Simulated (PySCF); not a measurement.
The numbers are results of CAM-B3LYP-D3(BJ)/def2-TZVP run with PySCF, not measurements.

```python
import json, numpy as np
from pyscf import gto, dft
from fastk import lowrank_exchange
atoms = """
C      1.190519    -0.020780     0.305187
C     -0.046194    -0.460991    -0.105786
C     -1.158739     0.337985    -0.232364
H      1.353944     1.018625     0.559136
H      2.031261    -0.693969     0.386611
H     -0.151698    -1.514051    -0.347548
H     -2.106961    -0.062001    -0.560308
H     -1.112132     1.395181    -0.004929
"""
def scf(charge, spin, dm0=None):
    mol = gto.M(atom=atoms, basis='def2-tzvp', ecp={}, charge=charge, spin=spin, verbose=4, max_memory=5040)
    mf = dft.KS(mol, xc='cam-b3lyp').density_fit(auxbasis="def2-universal-jkfit")
    mf.disp = 'd3bj'
    mf.grids.level = 3
    mf.conv_tol = 1e-8
    mf.max_cycle = 60
    mf.kernel(dm0)
    if not mf.converged:
        mf = mf.newton().run(mf.mo_coeff, mf.mo_occ).undo_soscf()
    return mf
mf = scf(0, 1)
lowrank_exchange(mf)  # same exchange matrices as the stock routine, built faster for response steps
mo, _, stable, _ = mf.stability(return_status=True)
if not stable:
    mf.kernel(mf.make_rdm1(mo, mf.mo_occ))
e, occ = np.ravel(mf.mo_energy), np.ravel(mf.mo_occ)
ev = 27.211386245988
occupied, empty = np.sort(e[occ > 0]) * ev, np.sort(e[occ == 0]) * ev
print("highest occupied levels (eV):", np.round(occupied[-6:], 3))
print("lowest empty levels (eV):", np.round(empty[:6], 3))
res = dict(converged=bool(mf.converged), energy=mf.e_tot, dispersion=float(mf.get_dispersion()) if mf.do_disp() else 0.0, nlc=bool(mf.do_nlc()), nao=mf.mol.nao, cycles=mf.cycles,
           occupied=occupied[-8:].tolist(), empty=empty[:8].tolist(), dipole=mf.dip_moment().tolist(), s2=float(mf.spin_square()[0]),
           mulliken=mf.mulliken_pop(verbose=3)[1].tolist(), meta_lowdin=mf.mulliken_meta(verbose=3)[1].tolist())
res["spin_pop"] = mf.mulliken_spin_pop(verbose=3)[1].tolist()
json.dump(res, open("result.json", "w"))
```

Output (fastk is a local helper that only speeds up exchange builds; the second block of atomic charges is the meta-Löwdin one):

```
nuclear repulsion = 65.2694973402867
number of shells = 53
number of NR pGTOs = 178
number of NR cGTOs = 123
basis = def2-tzvp
ecp = {}

******** <class 'pyscf.df.df_jk.DFUKS'> ********
method = DFUKS
initial guess = minao
damping factor = 0
level_shift factor = 0
DIIS = <class 'pyscf.scf.diis.CDIIS'>
diis_start_cycle = 1
diis_space = 8
diis_damp = 0
SCF conv_tol = 1e-08
SCF conv_tol_grad = None
SCF max_cycles = 60
direct_scf = False
number electrons alpha = 12  beta = 11
XC library pyscf.dft.libxc version 7.1.2
    S. Lehtola, C. Steigemann, M. J. T. Oliveira, and M. A. L. Marques,  SoftwareX 7, 1–5 (2018)
XC functionals = cam-b3lyp
    T. Yanai, D. P. Tew, and N. C. Handy,  Chem. Phys. Lett. 393, 51 (2004)
radial grids:
    Treutler-Ahlrichs [JCP 102, 346 (1995); DOI:10.1063/1.469408] (M4) radial grids

becke partition: Becke, JCP 88, 2547 (1988); DOI:10.1063/1.454033
grids dens level: 3
symmetrized grids: False
small_rho_cutoff = 0
tot grids = 91400
******** <class 'pyscf.df.df.DF'> ********
auxbasis = def2-universal-jkfit
Create RSH-DF object <pyscf.df.df.DF object at 0x7f6308fdc10> for omega=0.33
******** <class 'pyscf.df.df.DF'> ********
auxbasis = auxmol.basis = def2-universal-jkfit
Calc dispersion correction with DFTD3.
Parameters: xc=cam-b3lyp, version=d3bj, atm=False
init E= -117.42538211782
  alpha nocc = 12  HOMO = -0.18273889256799  LUMO = 0.000174779940643077
  beta  nocc = 11  HOMO = -0.360519693115947  LUMO = -0.18273889256799

WARN: HOMO -0.18273889256799 >= LUMO -0.18273889256799

cycle= 1 E= -117.215687960058  delta_E= 0.21  |g|= 0.157  |ddm|= 1.37
  alpha nocc = 12  HOMO = -0.222509531895692  LUMO = 0.110873389546622
  beta  nocc = 11  HOMO = -0.317576510606315  LUMO = -0.0187700884204283
  HOMO = -0.222509531896  LUMO = -0.0187700884204  gap/eV = 5.54403
cycle= 2 E= -117.226337999056  delta_E= -0.0107  |g|= 0.109  |ddm|= 0.178
  alpha nocc = 12  HOMO = -0.257847958959484  LUMO = 0.0965440779645271
  beta  nocc = 11  HOMO = -0.358761427621086  LUMO = -0.0457510751721451
  HOMO = -0.257847958959  LUMO = -0.0457510751721  gap/eV = 5.77145
cycle= 3 E= -117.232885139065  delta_E= -0.00655  |g|= 0.0228  |ddm|= 0.0868
  alpha nocc = 12  HOMO = -0.259404513878629  LUMO = 0.0994558908087522
  beta  nocc = 11  HOMO = -0.355012672448648  LUMO = -0.0393012040854686
  HOMO = -0.259404513879  LUMO = -0.0393012040855  gap/eV = 5.98932
cycle= 4 E= -117.233626597972  delta_E= -0.000741  |g|= 0.0115  |ddm|= 0.0298
  alpha nocc = 12  HOMO = -0.259402526267539  LUMO = 0.0988964146412951
  beta  nocc = 11  HOMO = -0.356463794463  LUMO = -0.0364594790069006
  HOMO = -0.259402526268  LUMO = -0.0364594790069  gap/eV = 6.06659
cycle= 5 E= -117.233795608661  delta_E= -0.000169  |g|= 0.00609  |ddm|= 0.0122
  alpha nocc = 12  HOMO = -0.261544376988173  LUMO = 0.0984009748925597
  beta  nocc = 11  HOMO = -0.357381506750087  LUMO = -0.0347457604218562
  HOMO = -0.261544376988  LUMO = -0.0347457604219  gap/eV = 6.17150
cycle= 6 E= -117.233886082449  delta_E= -9.05e-05  |g|= 0.000882  |ddm|= 0.0147
  alpha nocc = 12  HOMO = -0.261781249282116  LUMO = 0.0981984509037118
  beta  nocc = 11  HOMO = -0.357697813116395  LUMO = -0.0345638780771012
  HOMO = -0.261781249282  LUMO = -0.0345638780771  gap/eV = 6.18290
cycle= 7 E= -117.233887926303  delta_E= -1.84e-06  |g|= 0.000225  |ddm|= 0.00231
  alpha nocc = 12  HOMO = -0.261785340139898  LUMO = 0.0981826074828575
  beta  nocc = 11  HOMO = -0.357718295848674  LUMO = -0.0345642269853847
  HOMO = -0.26178534014  LUMO = -0.0345642269854  gap/eV = 6.18300
cycle= 8 E= -117.233887978272  delta_E= -5.2e-08  |g|= 7.15e-05  |ddm|= 0.000323
  alpha nocc = 12  HOMO = -0.261780085098763  LUMO = 0.0981798203306046
  beta  nocc = 11  HOMO = -0.357726534890642  LUMO = -0.034568141102401
  HOMO = -0.261780085099  LUMO = -0.0345681411024  gap/eV = 6.18275
cycle= 9 E= -117.233887985593  delta_E= -7.32e-09  |g|= 1.68e-05  |ddm|= 0.000142
  alpha nocc = 12  HOMO = -0.261779842494736  LUMO = 0.0981802427350292
  beta  nocc = 11  HOMO = -0.357726408037362  LUMO = -0.0345683533425145
  HOMO = -0.261779842495  LUMO = -0.0345683533425  gap/eV = 6.18274
Extra cycle  E= -117.23388798598  delta_E= -3.86e-10  |g|= 7.6e-06  |ddm|= 2.71e-05
converged SCF energy = -117.23388798598  <S^2> = 0.79206294  2S+1 = 2.0416297
uhf_internal: lowest eigs of H = [0.23572285 0.43428437 0.43571098]
<class 'pyscf.df.df_jk.DFUKS'> wavefunction is stable in the internal stability analysis
highest occupied levels (eV): [-12.186 -11.625 -11.551 -10.795  -9.734  -7.123]
lowest empty levels (eV): [-0.941  2.072  2.672  2.788  2.834  3.147]
Calc dispersion correction with DFTD3.
Parameters: xc=cam-b3lyp, version=d3bj, atm=False
Dipole moment(X, Y, Z, Debye): -0.00653, -0.06521, -0.01503
 ** Mulliken atomic charges   ( Nelec_alpha | Nelec_beta ) **
charge of  0C =     -0.27149  (     3.48049      2.79100 )
charge of  1C =     -0.07038  (     2.89503      3.17535 )
charge of  2C =     -0.27151  (     3.48050      2.79101 )
charge of  3H =      0.12022  (     0.42694      0.45284 )
charge of  4H =      0.12887  (     0.42153      0.44959 )
charge of  5H =      0.11518  (     0.44704      0.43778 )
charge of  6H =      0.12887  (     0.42154      0.44959 )
charge of  7H =      0.12023  (     0.42694      0.45283 )
 ** Mulliken pop alpha/beta on meta-lowdin orthogonal AOs **
 ** Mulliken atomic charges   ( Nelec_alpha | Nelec_beta ) **
charge of  0C =     -0.24943  (     3.44994      2.79949 )
charge of  1C =     -0.09517  (     2.92998      3.16520 )
charge of  2C =     -0.24943  (     3.44994      2.79949 )
charge of  3H =      0.11693  (     0.43267      0.45041 )
charge of  4H =      0.12264  (     0.42942      0.44794 )
charge of  5H =      0.11489  (     0.44597      0.43914 )
charge of  6H =      0.12264  (     0.42942      0.44794 )
charge of  7H =      0.11693  (     0.43267      0.45041 )
 ** Mulliken Spin Density (per atom)  **
spin density of  0 C =      0.68949
spin density of  1 C =     -0.28033
spin density of  2 C =      0.68948
spin density of  3 H =     -0.02589
spin density of  4 H =     -0.02806
spin density of  5 H =      0.00925
spin density of  6 H =     -0.02806
spin density of  7 H =     -0.02589
```

Cost: about 60 core-seconds (a rough figure).
